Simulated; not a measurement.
cis-PdBr2(phosphinine)2 (C10H10Br2P2Pd). Charge 0, multiplicity 1. Geometry PBE-D4/def2-SVP, basis def2-TZVP.

```json
{"run": "A", "HOMO (eV)": "-6.73", "LUMO (eV)": "-2.68"}
{"run": "B", "HOMO (eV)": "-5.71", "LUMO (eV)": "-3.42"}
{"run": "C", "HOMO (eV)": "-6.57", "LUMO (eV)": "-2.67"}
{"run": "D", "HOMO (eV)": "-5.48", "LUMO (eV)": "-3.44"}
```

In the def2 sets Pd takes a core potential; there is no spin–orbit coupling. Single mean-field runs in def2-TZVP are fitted with def2-universal-jkfit. No other spin state of charge 0 was run. Another isomer (singlet) lies 0.25 eV lower at PBE0-D4/def2-TZVP; other spin states weren't run for this one.

Question: The runs used PBE, PBE0, r2SCAN, r2SCAN0. Estimate which is which.

Answer: A r2SCAN0 (25 % exact exchange); B r2SCAN (0 % exact exchange); C PBE0 (25 % exact exchange); D PBE (0 % exact exchange). Exact exchange lowers occupied and raises empty levels; among semilocal functionals meta-GGAs tend to open the gap a little, and such runs are hard to tell apart. The gap grows from 2.04 eV (PBE) to 4.05 eV (r2SCAN0). The restricted singlet is unstable towards broken spin symmetry in Hartree–Fock (as tested in another run); at r2SCAN0-D4/def2-TZVP, r2SCAN-D4/def2-TZVP, PBE0-D4/def2-TZVP this wasn't settled.

Wall-clock times with 25 atoms in the input: PBE0-D4/def2-TZVP single point, 3.9 s; PBE-D4/def2-TZVP single point, 3.9 s; r2SCAN-D4/def2-TZVP single point, 4.1 s; r2SCAN0-D4/def2-TZVP single point, 4.5 s. They ran on one NVIDIA H100 GPU, with 2 threads of AMD EPYC 7R13. Each time covers all that its run computed. The hosts and some GPUs were shared, so the times are rough. The program was a development build.
